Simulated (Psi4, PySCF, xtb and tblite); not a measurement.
Conformational energy of 2-phenylbenzoxazole, C₁₃H₉NO, SMILES c12ccccc1oc(-c1ccccc1)n2. Scanned: dihedral O13–C5–C4–C3; all other coordinates were relaxed at GFN2-xTB. Points at φ and −φ are mirror images. Heavy atoms are numbered in the order of the SMILES c1ccc(-c2nc3ccccc3o2)cc1, hydrogens after them in the order of the atoms that carry them; the mirror image has the same energies with the sign of each dihedral reversed.

- RKS-B3LYP/6-31G* = restricted B3LYP/6-31G*, spherical d, density fitting // GFN2-xTB run with PySCF
- RKS-B3LYP/3-21G = restricted B3LYP/3-21G, density fitting // GFN2-xTB run with PySCF
- GFN2-xTB (xtb and tblite)
- PBE-D3(BJ)/def2-SVP // GFN2-xTB (Psi4)

Energies relative to the lowest point of each profile, in eV; the last columns give the difference from PBE-D3(BJ):

```tsv
φ / °	RKS-B3LYP/6-31G*	RKS-B3LYP/3-21G	GFN2-xTB	PBE-D3(BJ)/def2-SVP	RKS-B3LYP/6-31G* − PBE-D3(BJ)/def2-SVP	RKS-B3LYP/3-21G − PBE-D3(BJ)/def2-SVP	GFN2-xTB − PBE-D3(BJ)/def2-SVP
-160	0.028	0.045	0.021	0.033	-0.005	0.012	-0.012
-140	0.107	0.165	0.082	0.124	-0.017	0.041	-0.042
-120	0.220	0.323	0.164	0.249	-0.029	0.075	-0.085
-100	0.313	0.448	0.225	0.351	-0.038	0.097	-0.126
-80	0.314	0.450	0.226	0.352	-0.038	0.098	-0.126
-60	0.220	0.325	0.165	0.250	-0.029	0.076	-0.085
-40	0.106	0.165	0.082	0.123	-0.017	0.042	-0.041
-20	0.027	0.044	0.021	0.032	-0.005	0.012	-0.011
0	0.000	0.000	0.000	0.000	0.000	0.000	0.000
20	0.027	0.044	0.021	0.032	-0.005	0.012	-0.011
40	0.106	0.165	0.082	0.123	-0.017	0.042	-0.041
60	0.220	0.325	0.165	0.250	-0.029	0.076	-0.085
80	0.314	0.450	0.226	0.352	-0.038	0.098	-0.126
100	0.313	0.448	0.225	0.351	-0.038	0.097	-0.126
120	0.220	0.323	0.164	0.249	-0.029	0.075	-0.085
140	0.107	0.165	0.082	0.124	-0.017	0.041	-0.042
160	0.028	0.045	0.021	0.033	-0.005	0.012	-0.012
180	0.000	0.000	0.000	0.000	0.000	0.000	0.000
```

RKS-B3LYP/6-31G* is furthest from PBE-D3(BJ)/def2-SVP at -100 (-0.038 eV, below); its mean absolute difference over the points is 0.020 eV.

RKS-B3LYP/3-21G is furthest from PBE-D3(BJ)/def2-SVP at -80 (0.098 eV, above); its mean absolute difference over the points is 0.050 eV.

GFN2-xTB is furthest from PBE-D3(BJ)/def2-SVP at -80 (-0.126 eV, below); its mean absolute difference over the points is 0.059 eV.
